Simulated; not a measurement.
All-electron atom: P2+ in [Ne] 3s2 3p1. Method: non-relativistic Kohn-Sham, BLYP, spin-unpolarised, spherical densities, point nucleus; computed with a radial shooting solver on a logarithmic mesh with Libxc functionals.

Normalised radial functions P(r) = r R(r), r in bohr:

r             1s       2s
0.003761  0.4014   0.1085
0.00424   0.4494   0.1214
0.004781  0.5026   0.1358
0.00539   0.5615   0.1517
0.006078  0.6266   0.1692
0.006853  0.6983   0.1885
0.007788  0.7826   0.2112
0.008781  0.8693   0.2345
0.009901  0.9638   0.2599
0.01116   1.0663   0.2873
0.01259   1.1768   0.3169
0.01419   1.2954   0.3484
0.016     1.4215   0.3817
0.01804   1.5545   0.4167
0.02034   1.6934   0.4528
0.02293   1.8367   0.4896
0.02586   1.9825   0.5263
0.02916   2.1279   0.5620
0.03314   2.2793   0.5974
0.03736   2.4134   0.6266
0.04212   2.5353   0.6501
0.0475    2.6398   0.6656
0.05355   2.7214   0.6708
0.06038   2.7743   0.6628
0.06808   2.7929   0.6389
0.07676   2.7723   0.5961
0.08654   2.7087   0.5316
0.09758   2.6000   0.4432
0.11      2.4465   0.3292
0.124     2.2513   0.1892
0.1399    2.0205   0.0244
0.159     1.7455  -0.1755
0.1792    1.4730  -0.3800
0.2021    1.2000  -0.5932
0.2278    0.9397  -0.8054
0.2569    0.7040  -1.0051
0.2896    0.5019  -1.1799
0.3266    0.3385  -1.3174
0.3682    0.2145  -1.4071
0.4151    0.1268  -1.4419
0.4681    0.0693  -1.4189
0.5278    0.0347  -1.3406
0.595     0.0158  -1.2146
0.6709    0.0064  -1.0532
0.7625    0.0022  -0.8592
0.8597    0.0007  -0.6739
0.9694    0.0002  -0.5005
1.093     0.0000  -0.3501
1.232     0.0000  -0.2295
1.389     0.0000  -0.1400
1.567     0.0000  -0.0788
1.766     0.0000  -0.0405
1.991     0.0000  -0.0189
2.245     0.0000  -0.0078
2.532     0.0000  -0.0029
2.854     0.0000  -0.0009
3.244     0.0000  -0.0002
3.658     0.0000  -0.0001
4.124     0.0000  0.0000
4.65      0.0000  0.0000
5.243     0.0000  0.0000
5.911     0.0000  0.0000
6.665     0.0000  0.0000

1s: eigenvalue -2103.4 eV, 0 radial nodes, <r> = 0.104 bohr, 90 % of the charge inside 0.186 bohr. 2s: eigenvalue -196.41 eV, 1 radial node at r = 0.142 bohr, <r> = 0.522 bohr, 90 % of the charge inside 0.819 bohr.

Timing: the run behind this took 0.05 s of wall time on one thread (processor not recorded).
